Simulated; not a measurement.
Results of a calculation; reference values are marked as such.
Ionisation ladder of uranium, from U LXVII to U LXXXVIII. Each ion is in the ground configuration listed by NIST, and IE = E(next ion) - E(this ion). Level of theory: scalar-relativistic Kohn-Sham, PBE, spin-unpolarised, spherical densities, point nucleus (a radial shooting solver on a logarithmic mesh with Libxc functionals).

| species | configuration | E (hartree) | IE, Delta-SCF (eV) | -e(HOMO) (eV) | HOMO | IE, NIST (eV) | kind | error (eV) |
|---|---|---|---|---|---|---|---|---|
| U LXVII | [Ar] 3d8 | -23780.3700 | 7823.9 | 7741.1 | 3d | 7730 | theory | +93.9 |
| U LXVIII | [Ar] 3d7 | -23492.8483 | 8000.1 | 7916.6 | 3d | 7910 | theory | +90.1 |
| U LXIX | [Ar] 3d6 | -23198.8498 | 8177.8 | 8093.6 | 3d | 8090 | theory | +87.8 |
| U LXX | [Ar] 3d5 | -22898.3222 | 8356.8 | 8271.9 | 3d | 8260 | theory | +96.8 |
| U LXXI | [Ar] 3d4 | -22591.2143 | 8537.2 | 8451.7 | 3d | 8650 | theory | -112.8 |
| U LXXII | [Ar] 3d3 | -22277.4762 | 8719.0 | 8632.8 | 3d | 8830 | theory | -111.0 |
| U LXXIII | [Ar] 3d2 | -21957.0593 | 8902.0 | 8815.1 | 3d | 9030 | theory | -128.0 |
| U LXXIV | [Ar] 3d1 | -21629.9166 | 9086.2 | 8998.7 | 3d | 9210 | theory | -123.8 |
| U LXXV | [Ar] | -21296.0036 | 9996.8 | 9921.4 | 3p | 9720 | theory | +276.8 |
| U LXXVI | [Ne] 3s2 3p5 | -20928.6285 | 10162.6 | 10086.6 | 3p | 9870 | theory | +292.6 |
| U LXXVII | [Ne] 3s2 3p4 | -20555.1609 | 10328.7 | 10252.3 | 3p | 10040 | theory | +288.7 |
| U LXXVIII | [Ne] 3s2 3p3 | -20175.5873 | 10495.1 | 10418.2 | 3p | 10200 | theory | +295.1 |
| U LXXIX | [Ne] 3s2 3p2 | -19789.9009 | 10661.3 | 10584.2 | 3p | 11410 | theory | -748.7 |
| U LXXX | [Ne] 3s2 3p1 | -19398.1043 | 10827.2 | 10749.9 | 3p | 11600 | theory | -772.8 |
| U LXXXI | [Ne] 3s2 | -19000.2135 | 12047.2 | 11969.5 | 3s | 11990 | theory | +57.2 |
| U LXXXII | [Ne] 3s1 | -18557.4853 | 12212.9 | 12134.0 | 3s | 12160 | theory | +52.9 |
| U LXXXIII | [Ne] | -18108.6696 | 26305 | 26095 | 2p | 25260 | theory | +1045.0 |
| U LXXXIV | [He] 2s2 2p5 | -17141.9779 | 26757 | 26545 | 2p | 25680 | theory | +1077.1 |
| U LXXXV | [He] 2s2 2p4 | -16158.6724 | 27211 | 26997 | 2p | 26150 | theory | +1060.9 |
| U LXXXVI | [He] 2s2 2p3 | -15158.6915 | 27666 | 27451 | 2p | 26590 | theory | +1075.7 |
| U LXXXVII | [He] 2s2 2p2 | -14141.9940 | 28121 | 27905 | 2p | 31060 | theory | -2939.0 |
| U LXXXVIII | [He] 2s2 2p1 | -13108.5682 | 28575 | 28359 | 2p | 31640 | theory | -3064.8 |

Reference values: NIST Atomic Spectra Database (exp. = measured, semi-emp. = semi-empirical, theory = theoretical value adopted there). The ionisation energy per charge of the ion left behind rises most, in proportion, at U LXXXIII ([Ne]), from 148.94 to 316.93 eV. Spin polarisation and multiplet splitting are left out, so open shells lie too high by an amount that depends on their filling. Spin-orbit splitting is averaged out at the scalar-relativistic level. Nuclear size, the Breit interaction and QED, all absent here, shift the 1s and 2s values of heavy ions.

Beside tabulated values, note that spin-unpolarised runs miss the spin-polarisation part of the exchange energy of open shells, and scalar-relativistic runs lack spin-orbit coupling.

Run times: 23 timed runs behind this needed 0.03 to 0.09 s of wall time each (median 0.07 s), on one thread (processor not recorded).
